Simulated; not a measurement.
Task: All-electron atom: Np LXXXV in [He] 2s2 2p5. Method: Dirac Kohn-Sham, PBE, spin-unpolarised, spherical densities, point nucleus; open shells are shared between the two j in proportion to 2j + 1; computed with a radial shooting solver on a logarithmic mesh with Libxc functionals. Some entries of the table are withheld. Estimate them.

orbital,occ.,eigenvalue (eV),<1/r> (bohr^-1),<r^2> (bohr^2)
1s1/2,2,(1),125.7,(2)
2s1/2,2,-30991.32,(3),0.003590
2p1/2,1.66667,-30386.26,32.23,(4)
2p3/2,3.33333,-26160.32,23.56,(5)

Result: 
(1) 1s1/2 eigenvalue (eV): -128376.4
(2) 1s1/2 <r^2> (bohr^2): 0.0002525
(3) 2s1/2 <1/r> (bohr^-1): 32.44
(4) 2p1/2 <r^2> (bohr^2): 0.002453
(5) 2p3/2 <r^2> (bohr^2): 0.003527

The run behind this took 0.05 s (wall time) on one thread (processor not recorded).
